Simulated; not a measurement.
Harmonic frequencies (cm⁻¹) at PBE0-D4/def2-TZVP from the program: 191, 256, 491, 589, 671, 684, 738, 796, 915, 958, 1155, 1391, 1639, 2185, 2625, 3471, 3620, 3722.

Each molecule was computed in one conformer, which needn't be the lowest.

Question: Which molecule is it?
A. `CB1C=N1`
B. `CC1=NB1`
C. `B1C=NC1`
D. `C#CBN`

Answer: D.

Wall-clock times of runs on species here: PBE0-D4/def2-TZVP vibrational analysis (4 runs), 57 to 76 s each. They ran on 2 threads of various AMD EPYC and Arm Neoverse processors. Shared hosts; development build.
